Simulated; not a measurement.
Reactions of CH5AlBF, SMILES `FC[BH][AlH2]`.

Calculated with an electronic-structure code (gas phase, PBE0-D4/def2-TZVP geometries, no zero-point term in ΔE). CBS: MP2 limit from def2 TZ/QZ plus the TZ coupled-cluster correction, frozen cores. This one scheme is used for every species. Elements past krypton have def2 core potentials. For I outer-core shells are correlated without core-valence functions, which leaves a few kJ/mol of doubt a bond. Each species was taken in one conformer, which may not be the lowest. Close contacts that the SMILES don't draw, and that count in the energies: Al···F 2.14 Å in `FC[BH][AlH2]`; Cl···B 2.18 Å in `[AlH2][BH]CCl`.

(1) Order these by ΔE at CCSD(T)/CBS, lowest first. (Estimate.)
A. `FC[BH][AlH2]` + `CC` → `CC[BH][AlH2]` + `CF`
B. `FC[BH][AlH2]` + CH₃NH₂ → `CN[BH][AlH2]` + `CF`
C. `FC[BH][AlH2]` + `N#CO` → `N#COCF` + `[BH2][AlH2]`
D. `FC[BH][AlH2]` + `[SiH3]CI` → `FC[SiH2]CI` + `[BH2][AlH2]`
E. `FC[BH][AlH2]` + `CCl` → `[AlH2][BH]CCl` + `CF`
F. `FC[BH][AlH2]` + H₂ → `C[BH][AlH2]` + H–F
G. `FC[BH][AlH2]` + `O[SiH3]` → `[AlH2][BH]O[SiH3]` + `CF`

Largest T1 diagnostic: 0.014, for `N#CO`.

Answers

(1) B (-132.9 kJ/mol), G (-106.1 kJ/mol), F (-97.3 kJ/mol), E (+12.6 kJ/mol), A (+24.6 kJ/mol), D (+40.7 kJ/mol), C (+78.6 kJ/mol).

Wall-clock times of runs on species here: PBE0-D4/def2-TZVP vibrational analysis (16 runs), 0.15 s to 3.8 min each. They ran on 2 threads of various AMD EPYC, Arm Neoverse and Intel Xeon processors (where recorded). Some shared hosts; development build.
